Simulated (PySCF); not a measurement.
A mixed set of molecules.

All values: PBE0/def2-SVPD (PySCF) at GFN2-xTB geometries, gas phase, one conformer each. Core orbitals are frozen in the response; Δα² is half the sum of the squared differences of the principal polarisabilities.

Question: Rank by mean static polarisability, highest first.
A. `C=C1C=C1C`
B. `C([SiH2]O[SiH2]C)C`
C. `F[C@H]1[C@H](OCOC1)F`
D. `c1[nH]nnc1C=O`
E. `O(C)[C@@H]([SiH3])C[SiH3]`

Answer: E (14.50 Å³), B (13.54 Å³), A (8.83 Å³), D (8.54 Å³), C (8.17 Å³).

Question: Rank by HOMO energy, lowest first.
A. `CC[SiH2]O[SiH2]C`
B. `C=C1C=C1C`
C. `O1[C@@H]([C@H](F)COC1)F`
D. `CC(C)[SiH2]O[SiH3]`
E. `CO[C@@H]([SiH3])C[SiH3]`

Answer: C (-8.29 eV), A (-7.92 eV), D (-7.80 eV), E (-7.27 eV), B (-5.86 eV).

All values together:

```csv
SMILES,formula,μ (D),HOMO (eV),LUMO (eV),α (Å³),Δα (Å³),electrons,α per electron (Å³)
CC[Si@H](C)O[SiH3],C3H12OSi2,0.79,-7.86,0.20,13.48,2.21,66,0.204
CO[C@@H]([SiH3])C[SiH3],C3H12OSi2,1.56,-7.27,0.34,14.50,4.05,66,0.220
CC[SiH2]O[SiH2]C,C3H12OSi2,1.12,-7.92,0.37,13.54,2.70,66,0.205
CC=C1C=C1,C5H6,1.69,-5.76,-0.53,8.68,5.36,36,0.241
F[C@@H]1COCO[C@@H]1F,C4H6F2O2,1.13,-8.29,0.58,8.17,1.25,64,0.128
C=C1C=C1C,C5H6,2.46,-5.86,-0.18,8.83,4.89,36,0.245
O=Cc1c[nH]nn1,C3H3N3O,4.16,-7.82,-1.88,8.54,5.66,50,0.171
CC(C)[SiH2]O[SiH3],C3H12OSi2,0.86,-7.80,0.06,13.53,2.81,66,0.205
```

Conformers: `[CH3:1][CH2:2][Si@H:3]([CH3:4])[O:5][SiH3:6]` with C1–C2–Si3–C4 177°, C2–Si3–O5–Si6 -21°; `[CH3:1][O:2][C@@H:3]([SiH3:4])[CH2:5][SiH3:6]` with C1–O2–C3–Si4 82°, O2–C3–C5–Si6 34°; `[CH3:1][CH2:2][SiH2:3][O:4][SiH2:5][CH3:6]` with C1–C2–Si3–O4 -177°; `[F:1][C@@H:2]1[CH2:3][O:4][CH2:5][O:6][C@@H:7]1[F:8]` with F1–C2–C3–O4 -177°, C2–C3–O4–C5 60°, C3–O4–C5–O6 -61°, O4–C5–O6–C7 58°; `[O:1]=[CH:2][c:3]1[cH:4][nH:5][n:6][n:7]1` with O1–C2–C3–C4 0°; `[CH3:1][CH:2]([CH3:3])[SiH2:4][O:5][SiH3:6]` with C1–C2–Si4–O5 57°.

Question: How closely does the mean polarisability follow the number of electrons in this set?

Answer: The correlation coefficient is 0.72; α per electron runs from 0.128 to 0.245 Å³.

Time and hardware: 8 timed runs behind this (TDDFT PBE0/def2-SVPD; inputs of 10 to 18 atoms) took 9.4 to 65 s of wall time each (median 33 s), on one thread of various Arm Neoverse and Intel Xeon processors. The hosts were shared, so the times are rough.
